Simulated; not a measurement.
Reactions of H₈N₂OSi₂ (`N[SiH](N)O[SiH3]`).

Gas-phase electronic energies from the program, PBE0-D4/def2-TZVP geometries. CBS: MP2 limit from def2 TZ/QZ plus the TZ coupled-cluster correction, frozen cores. This one scheme is used for every species. DFT in def2-TZVPP. B3LYP here is the variant with VWN-RPA as its local correlation; programs differ in this. def2 core potentials past Kr. For In outer-core shells are correlated without core-valence functions, which leaves a few kJ/mol of doubt a bond. One conformer a species, not always the lowest.

```json
{"reaction": "`N[SiH](N)O[SiH3]` + `C[SiH](O)S` → `C[SiH](S)O[SiH3]` + `N[SiH](N)O`", "CCSD(T)/CBS(def2) (eV)": "0.01"}
{"reaction": "`N[SiH](N)O[SiH3]` + `BNC` → `BN(C)[SiH3]` + `N[SiH](N)O`", "CCSD(T)/CBS(def2) (eV)": "0.72"}
{"reaction": "`N[SiH](N)O[SiH3]` + `CB(O)F` → `CB(F)O[SiH3]` + `N[SiH](N)O`", "CCSD(T)/CBS(def2) (eV)": "?"}
{"reaction": "`N[SiH](N)O[SiH3]` + `C[NH][AlH][F]` → `C[N]([SiH3])[AlH][F]` + `N[SiH](N)O`", "CCSD(T)/CBS(def2) (eV)": "0.57"}
{"reaction": "`N[SiH](N)O[SiH3]` + `[NH2][In]([OH])[SH]` → `[NH2][In]([SH])[O][SiH3]` + `N[SiH](N)O`", "CCSD(T)/CBS(def2) (eV)": "-0.03"}
{"reaction": "`N[SiH](N)O[SiH3]` + `[OH][Al]([OH])[Cl]` → `[OH][Al]([Cl])[O][SiH3]` + `N[SiH](N)O`", "CCSD(T)/CBS(def2) (eV)": "-0.03"}
{"reaction": "`N[SiH](N)O[SiH3]` + HCl → `N[SiH](N)Cl` + silanol", "CCSD(T)/CBS(def2) (eV)": "?"}
```

Task: Fill in the missing values. (Estimate.)

Result: Computed: `N[SiH](N)O[SiH3]` + `CB(O)F` → `CB(F)O[SiH3]` + `N[SiH](N)O`: +0.21 eV; `N[SiH](N)O[SiH3]` + HCl → `N[SiH](N)Cl` + silanol: +0.21 eV.

Largest T1 diagnostic: 0.015, for `[NH2][In]([OH])[SH]`.

Wall-clock times of runs on species here (2 to 13 atoms): PBE0-D4/def2-TZVPP single point (17 runs), 0.2 to 15 s each on 2 to 4 threads, plus one NVIDIA H100 GPU for one of the runs; PBE0-D4/def2-TZVP vibrational analysis (13 runs), 1.5 s to 3.8 min each on 2 to 4 threads. They ran on various AMD EPYC and Arm Neoverse processors (where recorded). Some hosts and some GPUs were shared with other jobs. The program was a development build.
